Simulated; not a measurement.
A geometry optimisation was started from the structure below. [trisilane]+ (intended: bonds 8 H–Si, 2 Si–Si), bond Si2-Si3 stretched by 0.5 A.

```xyz
11

Si     2.0065     0.6508    -0.0587
Si     0.3507    -0.9678    -0.1197
Si    -2.2636     0.0458     0.1451
H      3.3743     0.1475    -0.1945
H      1.8227     1.6344    -1.1290
H      1.9673     1.3987     1.2007
H      0.6019    -1.9776     0.9229
H      0.4598    -1.7459    -1.3656
H     -2.5683     1.0045    -0.9202
H     -2.4236     0.7687     1.4095
H     -3.3273    -0.9590     0.1095
```
Charge +1, spin multiplicity 2.

### Question
Does this structure survive relaxation with PBE-D3(BJ)/def2-TZVP, unrestricted, and what comes out?

### Answer
After 13 energy evaluations the energy has fallen by 27.1 kcal/mol and the intended bonds are there. Against the start: Newly counted as bonds: Si2–Si3 (2.82 → 2.45 Å). The end point (C2v): first-order saddle, 69i cm⁻¹. The lowest imaginary mode moves mainly H9, H10, H6, H5, H11. The symmetry of the start probably held the run here.
Displaced along the imaginary mode, the structure relaxes by a further 0.18 kcal/mol and now the bonds are those of the previous point (now against before: another conformation, H–Si–Si–Si torsions 43/81/161° against 63/180°). The end point (C2): minimum.

Final geometry:
Distances (Å): Si1–Si2 2.451, Si1–H4 1.500, Si1–H5 1.486, Si1–H6 1.485, Si2–Si3 2.451, Si2–H7 1.487, Si2–H8 1.487, Si3–H9 1.485, Si3–H10 1.486, Si3–H11 1.500; angles (°): Si2–Si1–H4 94.9, Si2–Si1–H5 109.4, Si2–Si1–H6 104.6, H4–Si1–H5 114.1, H4–Si1–H6 115.6, H5–Si1–H6 115.4, Si1–Si2–Si3 83.8, Si1–Si2–H7 112.0, Si1–Si2–H8 115.0, Si3–Si2–H7 115.0, Si3–Si2–H8 112.0, H7–Si2–H8 115.3, Si2–Si3–H9 104.6, Si2–Si3–H10 109.4, Si2–Si3–H11 94.9, H9–Si3–H10 115.4, H9–Si3–H11 115.6, H10–Si3–H11 114.1.

At the end point <S²> = 0.75. Bonds are judged by distance (1.2 times the sum of covalent radii, 1.32 for bridging hydrogen, 1.5 where pieces are held stiffly; atoms across a flat four-ring of two O, N, S or halogen bridges, and doubly bridged s-block atoms, are not joined).
